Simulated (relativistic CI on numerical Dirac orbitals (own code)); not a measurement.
## Th LXXI: computed level list

Computed by Dirac-Coulomb-Breit CI, KLI orbitals optimised for each configuration, model QED, unscaled Slater integrals (own radial code, finite nucleus).

Configuration list (outside the closed core [Ne]): 3s2 3p6 3d2, 3s2 3p5 3d3, 3s 3p6 3d3, 3s2 3p6 3d 4s, 3s2 3p6 3d 4p, 3s2 3p6 3d 4d, 3s2 3p5 3d2 4s, 3s2 3p6 3d 4f, 3s2 3p5 3d2 4p, 3s2 3p5 3d2 4d, 3s2 3p6 4s2, 3p6 3d4, 3p5 3d5, 3p5 3d4 4s. Double excitations out of closed p, d and f shells are left out; levels of such configurations are missing from the list, as are those of other unlisted configurations, and high levels can miss mixing partners. These lack a partner that the ground configuration has and come out too high: 3s2 3p5 3d2 4p, 3s2 3p5 3d2 4d.

The lowest level is 3s2 3p6 3d2 3F_2, with 70 % of that term; Hund's rules for 3s2 3p6 3d2 give 3F with J = 2, in agreement.

| No. | Configuration | Term | J | E (eV) | % | Lifetime (s) | jj configuration (%) |
| --- | --- | --- | --- | --- | --- | --- | --- |
| 1 | 3s2 3p6 3d2 | 3F | 2 | 0.000 | 70 |  | 3d3/2^2 (100) |
| 2 | 3s2 3p6 3d2 | 3P | 0 | 32.339 | 65 | 2.70e-02 | 3d3/2^2 (100) |
| 3 | 3s2 3p6 3d2 | 3F | 3 | 184.498 | 100 | 1.71e-08 | 3d3/2 3d5/2 (100) |
| 4 | 3s2 3p6 3d2 | 3P | 2 | 198.144 | 50 | 3.68e-08 | 3d3/2 3d5/2 (100) |
| 5 | 3s2 3p6 3d2 | 1G | 4 | 202.427 | 75 | 3.35e-05 | 3d3/2 3d5/2 (100) |
| 6 | 3s2 3p6 3d2 | 3P | 1 | 205.390 | 100 | 2.83e-08 | 3d3/2 3d5/2 (100) |
| 7 | 3s2 3p5 3d3 | 3D° | 2 | 355.310 | 28 | 5.24e-11 | 3p3/2^3 3d3/2^3 (99) |
| 8 | 3s2 3p5 3d3 | 5D° | 1 | 363.998 | 24 | 3.21e-11 | 3p3/2^3 3d3/2^3 (97) |
| 9 | 3s2 3p5 3d3 | 3P° | 0 | 367.696 | 50 | 2.78e-08 | 3p3/2^3 3d3/2^3 (99) |
| 10 | 3s2 3p5 3d3 | 3F° | 3 | 368.298 | 26 | 1.17e-10 | 3p3/2^3 3d3/2^3 (99) |
| 11 | 3s2 3p6 3d2 | 3F | 4 | 379.268 | 75 | 1.32e-08 | 3d5/2^2 (100) |
| 12 | 3s2 3p6 3d2 | 1D | 2 | 391.226 | 47 | 1.28e-08 | 3d5/2^2 (100) |
| 13 | 3s2 3p6 3d2 | 1S | 0 | 423.204 | 65 | 1.01e-08 | 3d5/2^2 (100) |
| 14 | 3s2 3p5 3d3 | 5F° | 3 | 527.218 | 38 | 7.16e-11 | 3p3/2^3 3d3/2^2 3d5/2 (99) |
| 15 | 3s2 3p5 3d3 | 5G° | 4 | 534.481 | 34 | 1.35e-10 | 3p3/2^3 3d3/2^2 3d5/2 (99) |
| 16 | 3s2 3p5 3d3 | 5S° | 2 | 536.802 | 24 | 6.58e-11 | 3p3/2^3 3d3/2^2 3d5/2 (99) |
| 17 | 3s2 3p5 3d3 | 5D° | 2 | 541.708 | 41 | 2.40e-11 | 3p3/2^3 3d3/2^2 3d5/2 (98) |
| 18 | 3s2 3p5 3d3 | 5D° | 1 | 543.217 | 40 | 3.25e-11 | 3p3/2^3 3d3/2^2 3d5/2 (99) |
| 19 | 3s2 3p5 3d3 | 3H° | 6 | 543.924 | 42 | 2.97e-02 | 3p3/2^3 3d3/2^2 3d5/2 (100) |
| 20 | 3s2 3p5 3d3 | 3G° | 5 | 544.584 | 33 | 5.62e-11 | 3p3/2^3 3d3/2^2 3d5/2 (99) |
| 21 | 3s2 3p5 3d3 | 3G° | 3 | 546.449 | 42 | 6.23e-11 | 3p3/2^3 3d3/2^2 3d5/2 (99) |
| 22 | 3s2 3p5 3d3 | 5D° | 0 | 546.559 | 41 | 6.22e-11 | 3p3/2^3 3d3/2^2 3d5/2 (98) |
| 23 | 3s2 3p5 3d3 | 3F° | 4 | 547.171 | 28 | 5.36e-11 | 3p3/2^3 3d3/2^2 3d5/2 (99) |
| 24 | 3s2 3p5 3d3 | 3G° | 4 | 555.162 | 37 | 1.67e-10 | 3p3/2^3 3d3/2^2 3d5/2 (99) |
| 25 | 3s2 3p5 3d3 | 3D° | 2 | 557.949 | 34 | 6.44e-11 | 3p3/2^3 3d3/2^2 3d5/2 (99) |
| 26 | 3s2 3p5 3d3 | 3S° | 1 | 559.261 | 32 | 2.24e-11 | 3p3/2^3 3d3/2^2 3d5/2 (99) |
| 27 | 3s2 3p5 3d3 | 3G° | 3 | 559.979 | 26 | 3.66e-11 | 3p3/2^3 3d3/2^2 3d5/2 (98) |
| 28 | 3s2 3p5 3d3 | 1H° | 5 | 565.083 | 32 | 1.51e-10 | 3p3/2^3 3d3/2^2 3d5/2 (99) |
| 29 | 3s2 3p5 3d3 | 3F° | 4 | 583.013 | 45 | 1.54e-10 | 3p3/2^3 3d3/2^2 3d5/2 (98) |
| 30 | 3s2 3p5 3d3 | 3P° | 2 | 588.373 | 28 | 3.20e-12 | 3p3/2^3 3d3/2^2 3d5/2 (99) |
| 31 | 3s2 3p5 3d3 | 3D° | 1 | 598.846 | 45 | 3.86e-13 | 3p3/2^3 3d3/2^2 3d5/2 (98) |
| 32 | 3s2 3p5 3d3 | 3G° | 3 | 599.101 | 42 | 4.81e-13 | 3p3/2^3 3d3/2^2 3d5/2 (98) |
| 33 | 3s2 3p5 3d3 | 3F° | 2 | 602.209 | 48 | 3.80e-13 | 3p3/2^3 3d3/2^2 3d5/2 (99) |
| 34 | 3s2 3p5 3d3 | 3D° | 3 | 603.634 | 33 | 1.02e-12 | 3p3/2^3 3d3/2^2 3d5/2 (99) |
| 35 | 3s2 3p5 3d3 | 3D° | 1 | 637.039 | 37 | 3.04e-13 | 3p3/2^3 3d3/2^2 3d5/2 (98) |
| 36 | 3s2 3p5 3d3 | 5F° | 4 | 714.225 | 33 | 2.11e-10 | 3p3/2^3 3d3/2 3d5/2^2 (99) |
| 37 | 3s2 3p5 3d3 | 5G° | 5 | 719.632 | 48 | 4.15e-11 | 3p3/2^3 3d3/2 3d5/2^2 (99) |
| 38 | 3s2 3p5 3d3 | 3D° | 2 | 723.635 | 31 | 9.54e-11 | 3p3/2^3 3d3/2 3d5/2^2 (100) |
| 39 | 3s2 3p5 3d3 | 5G° | 6 | 724.177 | 48 | 1.75e-08 | 3p3/2^3 3d3/2 3d5/2^2 (99) |
| 40 | 3s2 3p5 3d3 | 3I° | 7 | 732.540 | 100 | 4.76e-08 | 3p3/2^3 3d3/2 3d5/2^2 (100) |
| 41 | 3s2 3p5 3d3 | 3G° | 5 | 734.642 | 36 | 5.67e-11 | 3p3/2^3 3d3/2 3d5/2^2 (99) |
| 42 | 3s2 3p5 3d3 | 3G° | 3 | 734.754 | 24 | 6.97e-12 | 3p3/2^3 3d3/2 3d5/2^2 (99) |
| 43 | 3s2 3p5 3d3 | 3F° | 4 | 735.863 | 29 | 2.04e-11 | 3p3/2^3 3d3/2 3d5/2^2 (99) |
| 44 | 3s2 3p5 3d3 | 3P° | 1 | 736.162 | 60 | 3.19e-11 | 3p3/2^3 3d3/2 3d5/2^2 (99) |
| 45 | 3s2 3p5 3d3 | 3D° | 2 | 736.819 | 32 | 5.35e-12 | 3p3/2^3 3d3/2 3d5/2^2 (99) |

Energies count from the lowest computed level; ° marks odd parity; lifetimes are radiative, by E1, M1, E2, M2, E3 decay to levels of this space only. Filled j subshells are mostly left out of the jj labels.

The mean weight of the leading LS term, summed over parents, in these 45 levels is 45 %, and that of the leading jj configuration (from the same eigenvectors) 99 %, so jj coupling describes them better and the LS labels are nominal.

At this charge energies of transitions that change n are usually good to better than 1 %, and those within a shell (Δn = 0) to a few per cent.

LS names give the leading component of a level, which can be under half, so a name can repeat, a term be missing and a line seem to break the LS rules.

The run behind this took 1.6 s of wall time on one thread of Arm Neoverse N1. The host was shared, so the time is rough.
